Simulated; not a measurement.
Results of a calculation; reference values are marked as such.
Bi V, configuration [Kr] 4d10 4f14 5s2 5p5 5d10 6s1 7s1 (not the ground configuration). Level of theory: scalar-relativistic Kohn-Sham, r2SCAN, spin-polarised, spherical densities, finite nucleus; open shells are filled with parallel spins first (spin-orbit coupling, left out, can overturn this in heavy ions); meta-GGA in the generalised Kohn-Sham scheme; Fermi nuclear charge, rms radius 5.5211 fm (a radial shooting solver on a logarithmic mesh with Libxc functionals).

Normalised radial functions P(r) = r R(r), r in bohr:

r	5p down	6s down
0.001328	0.0050	0.0534
0.001814	0.0083	0.0652
0.002478	0.0138	0.0780
0.003385	0.0227	0.0906
0.004625	0.0372	0.1010
0.006318	0.0600	0.1054
0.008632	0.0946	0.0986
0.01179	0.1442	0.0740
0.01611	0.2085	0.0264
0.02201	0.2786	-0.0429
0.03007	0.3281	-0.1179
0.04108	0.3085	-0.1609
0.05612	0.1635	-0.1215
0.07666	-0.1150	0.0203
0.1047	-0.4011	0.1885
0.1431	-0.4253	0.2067
0.1955	-0.0099	-0.0277
0.267	0.5562	-0.3004
0.3648	0.5952	-0.2094
0.5024	-0.1667	0.2575
0.6864	-1.0184	0.4852
0.9377	-1.1985	0.0756
1.281	-0.7549	-0.6004
1.75	-0.2711	-0.8793
2.391	-0.0508	-0.6253
3.266	-0.0042	-0.2460
4.462	-0.0001	-0.0428
6.096	0.0000	-0.0027
8.328	0.0000	0.0000
11.38	0.0000	0.0000

5p down: eigenvalue -149.90 eV, 3 radial nodes at r = 0.0683, 0.197, 0.476 bohr, <r> = 0.939 bohr, 90 % of the charge inside 1.35 bohr. 6s down (empty): eigenvalue -55.320 eV, 5 radial nodes at r = 0.0183, 0.0740, 0.190, 0.426, 0.971 bohr, <r> = 1.88 bohr, 90 % of the charge inside 2.67 bohr.

Timing: the run behind this took 0.4 s on one thread (processor not recorded).
